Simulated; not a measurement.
Reactions of `NB(S)Br`.

Calculated with an electronic-structure code (gas phase, PBE0-D4/def2-TZVP geometries, no zero-point term in ΔE). CBS: MP2 limit from def2 TZ/QZ plus the TZ coupled-cluster correction, frozen cores. This one scheme is used for every species, atoms too. DFT in def2-TZVPP. Open shells (•) are unrestricted, without spin–orbit coupling. Spin–orbit coupling would lower the free atoms: clearly for Br. For Br outer-core shells are correlated without core-valence functions, so the limit isn't a true one: a few kJ/mol of doubt a bond, and 10 to 20 or more in all where bonds break to atoms. Scalar relativity is left out up to krypton. Each species was taken in one conformer, which may not be the lowest.

```csv
reaction,HF/CBS(def2) (kJ/mol),PBE0-D4 (kJ/mol),r2SCAN-D4 (kJ/mol),CCSD(T)/CBS(def2) (kJ/mol)
`NB(S)Br` + CH₃OH → `COB(S)Br` + NH₃,-13,-13,-18,-18
`NB(S)Br` + H₂ → `NBBr` + H₂S,6,37,40,34
`NB(S)Br` + `C=C=C(C)F` → `NB(F)Br` + `C=C=C(C)S`,-117,-104,-106,-111
`NB(S)Br` + `CCCOC` → `CCB(S)Br` + `COCN`,133,118,120,120
`NB(S)Br` + HBr → `NB(Br)Br` + H₂S,-15,-9,-10,-14
`NB(S)Br` + HCl → `NB(S)Cl` + HBr,-9,-5,-6,-2
`NB(S)Br` + CH₄ → `CB(S)Br` + NH₃,113,105,107,103
`NB(S)Br` → `N[B]S`• + Br•,323,445,439,462
`NB(S)Br` + H₂S → `NB(S)S` + HBr,24,18,18,22
`NB(S)Br` + HCl → `SB(Cl)Br` + NH₃,46,34,32,34
```

Largest T1 diagnostic: 0.014, for `N[B]S`•.

Wall times of runs on species here (2 to 15 atoms): PBE0-D4/def2-TZVPP single point (22 runs), 0.05 to 5.5 s each on 2 to 4 threads; PBE0-D4/def2-TZVP vibrational analysis (18 runs), 0.15 s to 3.9 min each on 2 to 4 threads, plus one NVIDIA H100 GPU for one of the runs. They ran on various AMD EPYC, Arm Neoverse and Intel Xeon processors (where recorded). Some hosts and some GPUs were shared, and the program was a development build.
